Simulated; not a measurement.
Ionisation ladder of bismuth, from Bi to Bi11+. Each ion is in the ground configuration listed by NIST, and IE = E(next ion) - E(this ion). All-electron calculation, Dirac Kohn-Sham, BLYP, spin-unpolarised, spherical densities, point nucleus; open shells fill j = l - 1/2 first. Program: a radial shooting solver on a logarithmic mesh with Libxc functionals.

species,configuration,E (hartree),"IE, Delta-SCF (eV)","IE, NIST (eV)",kind,error (eV)
Bi,[Hg] 6p3,-21582.6388,6.849,7.286,exp.,-0.437
Bi+,[Hg] 6p2,-21582.3872,16.623,16.703,exp.,-0.080
Bi2+,[Hg] 6p1,-21581.7763,25.412,25.571,exp.,-0.158
Bi3+,[Hg],-21580.8424,45.463,45.4,exp.,+0.093
Bi4+,[Xe] 4f14 5d10 6s1,-21579.1716,56.701,54.86,exp.,+1.845
Bi5+,[Xe] 4f14 5d10,-21577.0879,87.762,88,semi-emp.,-0.638
Bi6+,[Xe] 4f14 5d9,-21573.8627,105.53,103,theory,+2.5
Bi7+,[Xe] 4f14 5d8,-21569.9844,124.00,122,theory,+2.0
Bi8+,[Xe] 4f14 5d7,-21565.4276,143.11,143,theory,+0.1
Bi9+,[Xe] 4f14 5d6,-21560.1686,162.81,161,theory,+1.7
Bi10+,[Xe] 4f14 5d5,-21554.1853,183.08,183,theory,+0.1
Bi11+,[Xe] 4f14 5d4,-21547.4573,208.35,208,theory,+0.3

Reference values: NIST Atomic Spectra Database (exp. = measured, semi-emp. = semi-empirical, theory = theoretical value adopted there). Errors are taken from the NIST values before rounding. The ionisation energy per charge of the ion left behind rises most, in proportion, at Bi3+ ([Hg]), from 8.471 to 11.366 eV. Against the entries that are not theoretical the mean signed error is -0.7 % and the largest -6.0 %. Spin polarisation and multiplet splitting are left out, so open shells lie too high by an amount that depends on their filling.

Beside tabulated values, note that spin-unpolarised runs miss the spin-polarisation part of the exchange energy of open shells.

Run times: 13 timed runs behind this needed 0.18 to 4.1 s of wall time each (median 0.19 s), on one thread (processor not recorded).
